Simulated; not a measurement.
Species: Fm. Configuration: [Rn] 5f12 7s1.5 7p0.5 (fractional occupations, a model configuration). Calculated with a radial shooting solver on a logarithmic mesh with Libxc functionals: scalar-relativistic Kohn-Sham, LDA (Slater exchange, Perdew-Wang correlation), spin-polarised, spherical densities, finite nucleus; open shells are filled with parallel spins first (spin-orbit coupling, left out, can overturn this in heavy ions); Fermi nuclear charge, rms radius 5.89 fm (estimated from 0.836 A^(1/3) + 0.57 fm).

Radial electron density D(r) = 4 pi r^2 rho(r):

| r (bohr) | D(r) (e/bohr) | spin D(r) |
|---|---|---|
| 0.0005919 | 18.15 | 0.000171 |
| 0.0008282 | 27.60 | 0.000256 |
| 0.001168 | 41.43 | 0.000376 |
| 0.001635 | 59.80 | 0.000525 |
| 0.002288 | 82.95 | 0.000693 |
| 0.003227 | 109.6 | 0.000840 |
| 0.004516 | 133.5 | 0.000882 |
| 0.006319 | 147.6 | 0.000734 |
| 0.008842 | 145.7 | 0.000398 |
| 0.01247 | 132.6 | 0.000140 |
| 0.01745 | 132.0 | 0.000519 |
| 0.02442 | 163.3 | 0.00153 |
| 0.03445 | 199.8 | 0.00155 |
| 0.04821 | 185.2 | 0.00137 |
| 0.06746 | 160.0 | 0.0189 |
| 0.0944 | 191.3 | 0.103 |
| 0.1332 | 172.1 | 0.328 |
| 0.1863 | 126.8 | 0.587 |
| 0.2607 | 147.1 | 0.408 |
| 0.3678 | 87.58 | -0.000853 |
| 0.5147 | 52.19 | 0.737 |
| 0.7202 | 45.44 | 2.02 |
| 1.008 | 25.52 | 1.97 |
| 1.422 | 13.17 | 0.913 |
| 1.989 | 4.928 | 0.294 |
| 2.784 | 1.411 | 0.235 |
| 3.927 | 0.5852 | 0.233 |
| 5.495 | 0.2457 | 0.143 |
| 7.689 | 0.06721 | 0.0536 |
| 10.76 | 0.01085 | 0.0103 |
| 15.18 | 0.0006838 | 0.000680 |

D(r) has 4 maxima, at r = 0.00718, 0.0373, 0.106, 0.255 bohr, and minima at 0.0151, 0.0659, 0.185 bohr, inside which lie 1.82, 10.68, 30.35 electrons.

Timing: the calculation behind this took 0.21 s of wall time on one thread (processor not recorded).
